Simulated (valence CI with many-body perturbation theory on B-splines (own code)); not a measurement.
**At XLVI: key properties**

Method: relativistic CI+MBPT: four valence electrons over a frozen Dirac-Fock core [Kr], a basis of 7 s, 7 p, 8 d, 6 f, 4 g, 1 h functions for each j, with the one-electron correlation potential Σ1 (screened to all orders), the two-electron term Σ2, the three-electron term Σ3, Breit, model QED; selected single and double excitations, second order for the rest, scaled by the run's own slope (own B-spline code, finite nucleus).

The last digits are not significant, and no measured levels were compared; by estimate large intervals hold to a few tenths of a per cent, small ones and those within an open d or f shell to about a per cent. Only levels of the ground parity were solved; by the run's estimate the other parity begins above the list, which can be wrong where configurations are misplaced.

Levels are named by their leading jj configuration (3d3/2^4 stands for four electrons in 3d with j = 3/2), which in mixed levels can hold well under half, so a name can repeat and another be missing.

Rates and lifetimes use the calculated energies. Strong lines usually hold to 10 to 20 %, long lifetimes can be off by a factor of two.

(1) What is the ground level?

(2) What is the ionisation energy?

(3) How well does LS coupling describe the low levels?

(4) Name the longest-lived excited levels whose lifetime is computed, and their main decay.

Answers

(1) (4d3/2^4) J=0, composition 60 % 4d4 3P + 25 % 4d4 5D + 14 % 4d4 1S.

(2) 2374.7 eV; NIST lists 2373 ± 4 eV (theoretical).

(3) Among the lowest 20 levels the leading LS term, summed over configurations, holds 48 % on average. For single configurations the figures are 48 % in LS and 98 % in jj coupling. Terms mix most in the J = 4 level at 39.99 eV, where the leading one holds 28 %.

(4) (4d3/2^3 4d5/2) J=3 at 42.65 eV lives 10.4 ms, mostly by M1 to (4d3/2^3 4d5/2) J=4; (4d3/2^2 4d5/2^2) J=6 at 78.26 eV lives 9.51 ms, mostly by E2 to (4d3/2^3 4d5/2) J=4. The lifetime of (4d3/2^3 4d5/2) J=4 is too uncertain to give, and may be longer.

The run behind this took 77 s on one thread of Arm Neoverse N1. The host was shared with other jobs, which can slow a run.
